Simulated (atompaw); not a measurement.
## PBE PAW (atompaw) dataset for Rn (Z = 86), scalar-relativistic all-electron reference.

atompaw 4.2.0.5 was run on this input:

```
Rn 86
GGA-PBE scalarrelativistic loggrid 2001 logderivrange -17 5 551
6 6 5 4 0 0
0 0 0
c
c
c
c
v
v
c
c
c
v
v
c
c
v
c
2
1.40 1.20 1.30 1.00
n
n
y
-2.8
n
custom rrkj gramschmidtortho besselshape
3 0 troulliermartins
0.85
0.45
1.40
1.40
1.40
1.40
PWSCFOUT
UPFDX 0.0125d0 UPFXMIN -7.d0 UPFZMESH 86.d0
END
```

Command:

```bash
atompaw < Rn.input > Rn.log
```

The program printed (summary file):

```
[... start of the log left out ...]
   Valence                  :    -1362.59059467644124

 PAW parameters:
       lmax =            2
         rc =    1.4078048129405298
        irc =         1416
   rc_shape =    1.2010384938314149
    rc_vloc =    1.3048165478592271
    rc_core =    1.0036271626647357
   Vloc: Norm-conserving Troullier-Martins with l= 3;e=   0.0000E+00
   Projector type: RRKJ pseudization + Gram-Schmidt ortho.
   Bessel compensation charge shape zeroed at   1.2010E+00

 Number of basis functions     6
 No.   n  nodes  l      Energy         Cp coeff         Occ
  1    5    4    0   -0.1482070E+02  0.1000000E+01  0.2000000E+01
  2    6    5    0   -0.1608066E+01  0.9895899E+00  0.2000000E+01
  3    5    3    1   -0.9391720E+01  0.1000000E+01  0.6000000E+01
  4    6    4    1   -0.5670651E+00 -0.6161366E+00  0.6000000E+01
  5    5    2    2   -0.3400488E+01  0.1000000E+01  0.1000000E+02
  6  999    3    2   -0.2800000E+01  0.9568335E-03  0.0000000E+00

 Eigenvalues of overlap operator (in the basis of projectors):
    1       -5.06124632E+00
    2       -3.43122520E-01
    3       -7.79900664E-03
    4        4.54729441E+00
    5        7.23152106E+00
    6        5.04042091E+01

The overlap operator has at least one negative eigenvalue!
It might be not positive definite...
Program is stopping.
This probably means that your projectors are too similar
or that your PAW basis is incomplete.
Advice: try to change your input parameters (f.i. : reference energies).
```

The run stopped because the overlap operator built from these waves and projectors is not positive definite.

The run took about 6.3 s on one core of a shared server CPU.
